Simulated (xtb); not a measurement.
xtb input (GFN1-xTB):

```bash
xtb mol.xyz --gfn 1 --sp --chrg 1 --uhf 1
```
mol.xyz:
```
8

B     -0.80708184     0.23355661    -0.04263948
N      0.70790059    -0.11185525     0.01263700
H     -1.54209566    -0.74848484    -0.37384746
H     -1.13051212     1.32525768    -0.32548686
H     -1.51449509    -0.44506862     0.76568210
H      0.92283706    -1.07938073     0.26504867
H      1.19131778     0.49176416     0.68657754
H      1.15305309     0.07111606    -0.89323561
```

End of the output:

```
         :::::::::::::::::::::::::::::::::::::::::::::::::::::
         ::                     SUMMARY                     ::
         :::::::::::::::::::::::::::::::::::::::::::::::::::::
         :: total energy              -7.269766072537 Eh    ::
         :: gradient norm              0.047952906553 Eh/a0 ::
         :: HOMO-LUMO gap              5.461974589106 eV    ::
         ::.................................................::
         :: SCC energy                -7.352128508666 Eh    ::
         :: -> electrostatic           0.126990400347 Eh    ::
         :: repulsion energy           0.083740595710 Eh    ::
         :: dispersion energy         -0.001378159581 Eh    ::
         :: halogen bond corr.         0.000000000000 Eh    ::
         :: add. restraining           0.000000000000 Eh    ::
         :: total charge               1.000000000000 e     ::
         :::::::::::::::::::::::::::::::::::::::::::::::::::::

           -------------------------------------------------
          |                Property Printout                |
           -------------------------------------------------

    * Orbital Energies and Occupations

         #    Occupation            Energy/Eh            Energy/eV
      -------------------------------------------------------------
         1        2.0000           -1.0539521             -28.6795
         2        2.0000           -0.8406038             -22.8740
         3        2.0000           -0.8369846             -22.7755
         4        2.0000           -0.8336694             -22.6853
         5        2.0000           -0.7647144             -20.8089
         6        2.0000           -0.7007360             -19.0680
         7        1.0000           -0.6005414             -16.3416 (HOMO)
         8                         -0.3998176             -10.8796 (LUMO)
         9                         -0.3369358              -9.1685
        10                         -0.3179331              -8.6514
        11                         -0.3139845              -8.5440
        12                         -0.2881991              -7.8423
        13                         -0.2671974              -7.2708
        14                         -0.1735586              -4.7228
        15                         -0.1654356              -4.5017
        16                         -0.0595040              -1.6192
        17                         -0.0376904              -1.0256
        18                         -0.0043153              -0.1174
       ...                                ...                  ...
        20                          0.4045641              11.0087
Note: The following floating-point exceptions are signalling: IEEE_DENORMAL
normal termination of xtb
      -------------------------------------------------------------
                  HL-Gap            0.2007239 Eh            5.4620 eV
             Fermi-level           -0.5754091 Eh          -15.6577 eV

  Mulliken/CM5 charges         n(s)   n(p)   n(d)
     1B     0.22038 -0.07331   0.865  1.915  0.000
     2N    -0.30643 -0.86073   1.479  3.828  0.000
     3H     0.11983  0.20878   0.880  0.000  0.000
     4H    -0.00378  0.10787   1.004  0.000  0.000
     5H     0.11983  0.20878   0.880  0.000  0.000
     6H     0.27935  0.46564   0.721  0.000  0.000
     7H     0.28541  0.47148   0.715  0.000  0.000
     8H     0.28541  0.47148   0.715  0.000  0.000

Wiberg/Mayer (AO) data.
largest (>0.10) Wiberg bond orders for each atom

 ---------------------------------------------------------------------------
     #   Z sym  total        # sym  WBO       # sym  WBO       # sym  WBO
 ---------------------------------------------------------------------------
     1   5 B    3.135 --     4 H    0.974     2 N    0.805     3 H    0.660
                             5 H    0.660
     2   7 N    3.513 --     6 H    0.908     7 H    0.898     8 H    0.898
                             1 B    0.805
     3   1 H    0.958 --     1 B    0.660     5 H    0.284
     4   1 H    0.994 --     1 B    0.974
     5   1 H    0.958 --     1 B    0.660     3 H    0.284
     6   1 H    0.924 --     2 N    0.908
     7   1 H    0.925 --     2 N    0.898
     8   1 H    0.925 --     2 N    0.898
 ---------------------------------------------------------------------------

Topologies differ in total number of bonds
Writing topology from bond orders to xtbtopo.mol

 dipole moment from electron density (au)
     X       Y       Z
   0.6990  -0.6790   0.1639  total (Debye):    2.512

           -------------------------------------------------
          | TOTAL ENERGY               -7.269766072537 Eh   |
          | GRADIENT NORM               0.047952906553 Eh/α |
          | HOMO-LUMO GAP               5.461974589106 eV   |
           -------------------------------------------------

------------------------------------------------------------------------
------------------------------------------------------------------------
 total:
 SCF:
```
